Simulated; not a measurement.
Consider the formal exchange of groups at a C–C bond: `COCCO` + GeH₄ → `O[CH2][GeH3]` + dimethyl ether.

Gas-phase electronic energies from the program, PBE0-D4/def2-TZVP geometries. CCSD(T)/CBS adds triple-zeta CCSD(T) − MP2 to the extrapolated MP2 energy (def2 sets, frozen cores). DFT in def2-TZVPP. B3LYP here is the variant with VWN-RPA as its local correlation; programs differ in this. For Ge outer-core shells are correlated without core-valence functions, which leaves a few kJ/mol of doubt a bond. Scalar relativity is left out up to krypton. One conformer a species, not always the lowest.

| level | ΔE (kJ/mol) | difference from CCSD(T)/CBS |
| --- | --- | --- |
| PBE-D4 | 16.7 | 0.1 |
| r2SCAN-D4 | 20.1 | 3.5 |
| PBE0-D4 | 19.0 | 2.4 |
| B3LYP-D4 | 16.6 | 0.0 |
| ωB97X-V | 20.6 | 4.0 |
| ωB97M-V | 19.8 | 3.2 |
| B2PLYP | 16.4 | -0.2 |
| PBE | 15.6 | -1.0 |
| r2SCAN | 19.5 | 2.9 |
| PBE0 | 18.1 | 1.5 |
| B3LYP | 15.4 | -1.2 |
| HF/def2-TZVPP | 21.6 | 5.0 |
| MP2/def2-TZVPP | 16.1 | -0.5 |
| SCS-MP2/def2-TZVPP | 16.3 | -0.3 |
| CCSD/def2-TZVPP | 18.2 | 1.6 |
| CCSD(T)/def2-TZVPP | 18.4 | 1.8 |
| HF/def2-QZVPP | 22.0 | 5.4 |
| MP2/def2-QZVPP | 15.2 | -1.4 |
| SCS-MP2/def2-QZVPP | 15.5 | -1.1 |
| HF/CBS(def2) | 22.1 | 5.5 |
| MP2/CBS(def2) | 14.3 | -2.3 |
| CCSD/CBS(def2) | 16.4 | -0.2 |
| CCSD(T)/CBS | 16.6 | 0 |

Largest T1 diagnostic among the species: 0.012.

In def2-TZVPP, CCSD(T) changes the Hartree–Fock value by −3.2 kJ/mol (the triples alone add +0.2 kJ/mol) and MP2 changes it by −5.5 kJ/mol.

CCSD(T)/CBS has its own doubt, a few kJ/mol and more with outer-core shells, so smaller differences from it don't rank the levels.

Wall-clock times of runs on species here (5 to 13 atoms): PBE0-D4/def2-TZVPP single point (4 runs), 0.7 to 4.1 s each; PBE0-D4/def2-TZVP vibrational analysis (3 runs), 17 to 52 s each. They ran on 2 to 4 threads of various AMD EPYC and Arm Neoverse processors (where recorded). Some hosts were shared, and the program was a development build.
